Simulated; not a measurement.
Input:
A basis named .json is the Basis Set Exchange file of that set.

Input:
```yaml
crystal:
  periodic: [false, false, false]
  atoms:
    - {symbol: H, position_ang: [-0.00000000, -0.00000000, -2.22228430]}
    - {symbol: C, position_ang: [-0.00000000, -0.00000000, -1.14137802]}
    - {symbol: C, position_ang: [0.00000000, 0.00000000, 0.08705893]}
    - {symbol: C, position_ang: [0.00000000, 0.00000000, 1.42469980]}
basis:
  gaussian:
    orbitals: cc-pwCVTZ.json
total_charge: 1
magnetization: {spin_polarized: false}
correlation: {method: ccsd_t, electrons: outside_noble_gas}
```

What final total energy does it print?

-114.13598 Eh (CCSD(T)/cc-pwCVTZ).
